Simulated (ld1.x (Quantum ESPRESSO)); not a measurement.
## Fe TM: all-electron and pseudo phase curves

- Element: Fe (Z = 26)
- Generator: ld1.x (Quantum ESPRESSO) 7.5
- Type: norm-conserving Troullier–Martins (Kleinman–Bylander form)
- Functional: PBE
- Relativity: scalar-relativistic
- Frozen core: [Ar]
- Valence charge: 8
- Reference configuration: 3d6 4s1.75 4p0.25
- Partial waves: 4s (bound): rc 2.60 bohr; 4p (bound): rc 3.25 bohr; 3d (bound): rc 1.70 bohr
- Local potential: all-electron potential smoothed inside 2.95 bohr (lloc = -1)
- Core correction: a·sin(br)/r model core inside 1.25 bohr

The phase is arctan(r·u′/u) with u = r·R(r), unwrapped; energies in Ry, scanned from -3 to 5 Ry. A pole is an energy at which the radial function vanishes at the test radius. The pseudo phase is shifted by a multiple of π to meet the all-electron one at the reference energy, and phase errors are pseudo minus all-electron; the curves can meet again beyond the range given. Levels narrower than the energy grid can be missing from the lists of poles.

Task: For each channel, where are the poles, and over which energies does the pseudopotential scatter like the atom?

Result:

```
channel  radius (bohr)  reference energy (Ry)  poles, all-electron  poles, pseudo  unbroken range about the reference energy with phases within 0.05 rad  phase error 1 Ry above the reference energy (rad)
      s           3.57                  -0.41           0.08, 3.88     0.07, 3.04                                                              below 1.2                                             -0.006
      p           3.57                  -0.11           0.73, 4.62     0.71, 3.73                                                              below 1.6                                             -0.008
      d           3.57                  -0.58          -0.56, 1.92    -0.56, 2.20                                                              below 0.3                                             +0.083
```

Phases in the d channel:

```json
{"E (Ry)": "-3.00", "all-electron": "1.411", "pseudo": "1.411"}
{"E (Ry)": "-2.76", "all-electron": "1.405", "pseudo": "1.405"}
{"E (Ry)": "-2.52", "all-electron": "1.397", "pseudo": "1.397"}
{"E (Ry)": "-2.28", "all-electron": "1.389", "pseudo": "1.389"}
{"E (Ry)": "-2.04", "all-electron": "1.379", "pseudo": "1.379"}
{"E (Ry)": "-1.80", "all-electron": "1.367", "pseudo": "1.367"}
{"E (Ry)": "-1.56", "all-electron": "1.352", "pseudo": "1.352"}
{"E (Ry)": "-1.32", "all-electron": "1.332", "pseudo": "1.333"}
{"E (Ry)": "-1.08", "all-electron": "1.305", "pseudo": "1.306"}
{"E (Ry)": "-0.84", "all-electron": "1.256", "pseudo": "1.257"}
{"E (Ry)": "-0.60", "all-electron": "-0.428", "pseudo": "-0.425"}
{"E (Ry)": "-0.36", "all-electron": "-1.858", "pseudo": "-1.854"}
{"E (Ry)": "-0.12", "all-electron": "-1.952", "pseudo": "-1.943"}
{"E (Ry)": "0.12", "all-electron": "-2.078", "pseudo": "-2.057"}
{"E (Ry)": "0.36", "all-electron": "-2.333", "pseudo": "-2.271"}
{"E (Ry)": "0.60", "all-electron": "-2.983", "pseudo": "-2.776"}
{"E (Ry)": "0.84", "all-electron": "-3.916", "pseudo": "-3.680"}
{"E (Ry)": "1.08", "all-electron": "-4.343", "pseudo": "-4.222"}
{"E (Ry)": "1.32", "all-electron": "-4.523", "pseudo": "-4.447"}
{"E (Ry)": "1.56", "all-electron": "-4.620", "pseudo": "-4.562"}
{"E (Ry)": "1.80", "all-electron": "-4.686", "pseudo": "-4.633"}
{"E (Ry)": "2.04", "all-electron": "-4.736", "pseudo": "-4.684"}
{"E (Ry)": "2.28", "all-electron": "-4.782", "pseudo": "-4.724"}
{"E (Ry)": "2.52", "all-electron": "-4.829", "pseudo": "-4.760"}
{"E (Ry)": "2.76", "all-electron": "-4.886", "pseudo": "-4.795"}
{"E (Ry)": "3.00", "all-electron": "-4.967", "pseudo": "-4.832"}
{"E (Ry)": "3.24", "all-electron": "-5.112", "pseudo": "-4.876"}
{"E (Ry)": "3.48", "all-electron": "-5.476", "pseudo": "-4.935"}
{"E (Ry)": "3.72", "all-electron": "-6.529", "pseudo": "-5.028"}
{"E (Ry)": "3.96", "all-electron": "-7.300", "pseudo": "-5.204"}
{"E (Ry)": "4.20", "all-electron": "-7.546", "pseudo": "-5.651"}
{"E (Ry)": "4.44", "all-electron": "-7.656", "pseudo": "-6.670"}
{"E (Ry)": "4.68", "all-electron": "-7.718", "pseudo": "-7.296"}
{"E (Ry)": "4.92", "all-electron": "-7.760", "pseudo": "-7.523"}
```

Run time: the calculation behind this took 1 s (wall time) on one thread (processor not recorded).
